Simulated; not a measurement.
The same substitution along the group B, Al, Ga, In.

Isolated molecules relaxed with PBE0-D4/def2-TZVP; ΔE leaves out vibrations. CCSD(T)/CBS adds triple-zeta CCSD(T) − MP2 to the extrapolated MP2 energy (def2 sets, frozen cores). Functionals use def2-TZVPP. def2 core potentials past Kr. For Br, Ga, In outer-core shells are correlated without core-valence functions, which leaves a few kJ/mol of doubt a bond. Scalar relativity is left out up to krypton. One conformer a species, not always the lowest.

```json
{"reaction": "`BOCC` + `N[SiH](F)Br` → `CN[SiH](F)Br` + `BOC`", "MP2/CBS(def2) (eV)": "0.55", "B2PLYP (eV)": "0.52", "PBE0-D4 (eV)": "0.51", "CCSD(T)/CBS(def2) (eV)": "0.53"}
{"reaction": "`CC[O][AlH2]` + `N[SiH](F)Br` → `CN[SiH](F)Br` + `C[O][AlH2]`", "MP2/CBS(def2) (eV)": "0.55", "B2PLYP (eV)": "0.52", "PBE0-D4 (eV)": "0.51", "CCSD(T)/CBS(def2) (eV)": "0.53"}
{"reaction": "`CC[O][GaH2]` + `N[SiH](F)Br` → `CN[SiH](F)Br` + `C[O][GaH2]`", "MP2/CBS(def2) (eV)": "0.50", "B2PLYP (eV)": "0.45", "PBE0-D4 (eV)": "0.45", "CCSD(T)/CBS(def2) (eV)": "0.48"}
{"reaction": "`CC[O][InH2]` + `N[SiH](F)Br` → `CN[SiH](F)Br` + `C[O][InH2]`", "MP2/CBS(def2) (eV)": "0.53", "B2PLYP (eV)": "0.46", "PBE0-D4 (eV)": "0.47", "CCSD(T)/CBS(def2) (eV)": "0.51"}
```

Largest T1 diagnostic: 0.017, for `C[O][InH2]`.

Wall-clock times of runs on species here (7 to 11 atoms): PBE0-D4/def2-TZVPP single point (10 runs), 0.9 to 4.9 s each; PBE0-D4/def2-TZVP vibrational analysis (9 runs), 27 s to 5.3 min each. They ran on 2 to 4 threads of various AMD EPYC and Arm Neoverse processors (where recorded). Some hosts were shared with other jobs. The program was a development build.
